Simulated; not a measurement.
Ts I, configuration [Rn] 5f14 6d10 7s2 7p3 6f2 (a chosen configuration; the ground configuration is not known). Method: Dirac Kohn-Sham, PW91, spin-unpolarised, spherical densities, finite nucleus; open shells are shared between the two j in proportion to 2j + 1; Fermi nuclear charge, rms radius 6.13 fm (estimated from 0.836 A^(1/3) + 0.57 fm); computed with a radial shooting solver on a logarithmic mesh with Libxc functionals.

X-ray form factor f0, the Fourier transform of the density (f0(0) = 117):

| sin(theta)/lambda (1/angstrom) | f0 (electrons) |
|---|---|
| 0.05 | 114.015 |
| 0.1 | 110.228 |
| 0.15 | 105.355 |
| 0.2 | 99.980 |
| 0.25 | 94.606 |
| 0.3 | 89.473 |
| 0.4 | 80.235 |
| 0.5 | 72.395 |
| 0.6 | 65.751 |
| 0.8 | 55.166 |
| 1 | 47.220 |
| 1.25 | 39.941 |
| 1.5 | 34.633 |
| 2 | 26.857 |

Run time: the run behind this took 0.34 s (wall time) on one thread (processor not recorded).
